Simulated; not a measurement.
Species: the niobium ion Nb3+. Configuration: [Kr] 4d2.

All-electron calculation, Dirac Kohn-Sham, BLYP, spin-unpolarised, spherical densities, point nucleus; open shells fill j = l - 1/2 first. Program: a radial shooting solver on a logarithmic mesh with Libxc functionals.

Energy parts (eV):
| part | energy |
|---|---|
| total | -103919.694 |
| kinetic | 107581.949 |
| electron-nucleus | -249776.840 |
| Hartree | 41500.555 |
| exchange-correlation | -3225.358 |

Orbitals (lengths in bohr, moments of r in powers of bohr; <r^-3> diverges for s and p1/2):
orbital,occ.,eigenvalue (eV),<r^2>,<r>,<r^-3>
1s1/2,2,-18834.80,0.001757,0.03609,-
2s1/2,2,-2661.044,0.02938,0.1577,-
2p1/2,2,-2444.938,0.02223,0.1346,-
2p3/2,4,-2349.101,0.02361,0.1391,2212
3s1/2,2,-469.6768,0.2252,0.4431,-
3p1/2,2,-388.3441,0.2243,0.4386,-
3p3/2,4,-372.8144,0.2350,0.4492,362.9
3d3/2,4,-229.1354,0.2240,0.4309,52.23
3d5/2,6,-226.2431,0.2276,0.4344,49.91
4s1/2,2,-88.6958,1.486,1.146,-
4p1/2,2,-65.8853,1.796,1.254,-
4p3/2,4,-63.6750,1.877,1.282,51.81
4d3/2,2,-30.5985,3.471,1.719,4.299
4d5/2,0,-30.3666,3.519,1.731,4.098

The highest occupied level is 4d3/2 at -30.599 eV. Summed over all electrons, <r^2> = 25.32 bohr^2, which gives a Langevin (diamagnetic) susceptibility term of -20.1 x 10^-6 cm^3/mol.

Run time: the calculation behind this took 0.1 s of wall time on one thread of Arm Neoverse V2. The host was shared with other jobs, which can slow a run.
